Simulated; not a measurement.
Cu(NH3)(SeMe) (CH6CuNSe), relaxed as a singlet with RKS PBE-D4/def2-SVP, starting from the GFN2-xTB geometry. Force threshold 0.02 eV/Å.

The relaxation made no stability test and no search for a lower SCF solution.

Start:

```csv
atom,x (Å),y (Å),z (Å)
Cu1,-0.041,-0.914,0.128
N2,1.556,-1.976,0.410
H3,2.007,-1.703,1.279
H4,2.203,-1.848,-0.363
H5,1.284,-2.954,0.463
Se6,-1.970,0.205,-0.189
C7,-1.336,2.052,-0.402
H8,-0.815,2.357,0.501
H9,-2.211,2.676,-0.560
H10,-0.677,2.105,-1.264
```

| step | energy (eV) | largest force component (eV/Å) | SCF passes |
| --- | --- | --- | --- |
| 1 | -112580.8042 | 0.750 | 19 |
| 2 | -112580.8585 | 0.365 | 21 |
| 3 | -112580.8680 | 0.099 | 22 |
| 4 | -112580.8696 | 0.055 | 22 |
| 5 | -112580.8701 | 0.013 | 22 |

Force components are those of the run's own axes.

End:

Cartesian coordinates in Å:
```
Cu -0.112 -0.919 0.123
N 1.531 -1.950 0.404
H 2.022 -1.691 1.274
H 2.211 -1.835 -0.363
H 1.334 -2.961 0.470
Se -2.041 0.182 -0.192
C -1.323 2.024 -0.397
H -0.790 2.355 0.514
H -2.187 2.695 -0.563
H -0.646 2.099 -1.269
```

By distances, no bond broke or formed. The bond that changes most is Se6–C7, from 1.96 to 1.99 Å (atoms count from 1).

No frequencies were taken in this run, so the end may be a saddle point.

Run time 7 s (4 threads of Arm Neoverse V1 on a shared host).
